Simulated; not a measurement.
Task: The mean radii <r> (bohr) of the occupied orbitals of an atom or ion are listed with their occupations. Method: Dirac Kohn-Sham, BLYP, spin-unpolarised, spherical densities, finite nucleus; Fermi nuclear charge, rms radius of each element as measured or else 0.836 A^(1/3) + 0.57 fm; computed with a radial shooting solver on a logarithmic mesh with Libxc functionals.

| orbital | occ. | <r> |
|---|---|---|
| 1s1/2 | 2 | 0.009154 |
| 2s1/2 | 2 | 0.03748 |
| 2p1/2 | 2 | 0.02864 |
| 2p3/2 | 4 | 0.04280 |
| 3s1/2 | 2 | 0.10000 |
| 3p1/2 | 2 | 0.09188 |
| 3p3/2 | 4 | 0.1171 |
| 3d3/2 | 4 | 0.09957 |
| 3d5/2 | 6 | 0.1063 |
| 4s1/2 | 2 | 0.2144 |
| 4p1/2 | 2 | 0.2092 |
| 4p3/2 | 4 | 0.2544 |
| 4d3/2 | 4 | 0.2451 |
| 4d5/2 | 6 | 0.2567 |
| 4f5/2 | 6 | 0.2352 |
| 4f7/2 | 8 | 0.2405 |
| 5s1/2 | 2 | 0.4168 |
| 5p1/2 | 2 | 0.4204 |
| 5p3/2 | 4 | 0.4994 |
| 5d3/2 | 4 | 0.5157 |
| 5d5/2 | 6 | 0.5358 |
| 6s1/2 | 1 | 0.7506 |
| 5f5/2 | 6 | 0.5659 |
| 5f7/2 | 2 | 0.5750 |

Name the element and its charge.

Result: Z = 116, livermorium, charge +29: Lv29+ in [Xe] 4f14 5d10 5f(5/2: 6, 7/2: 2) 6s1. The 1s radius gives Z: for a bare nucleus <r> = (2 gamma + 1)/(2Z) with gamma = sqrt(1 - (Z/c)^2), 0.0089 bohr for Z = 116, and screening makes it slightly larger (0.009154 here). The occupations add up to 87, and the charge is Z minus that.

Timing: the run behind this took 0.16 s of wall time on one thread (processor not recorded).
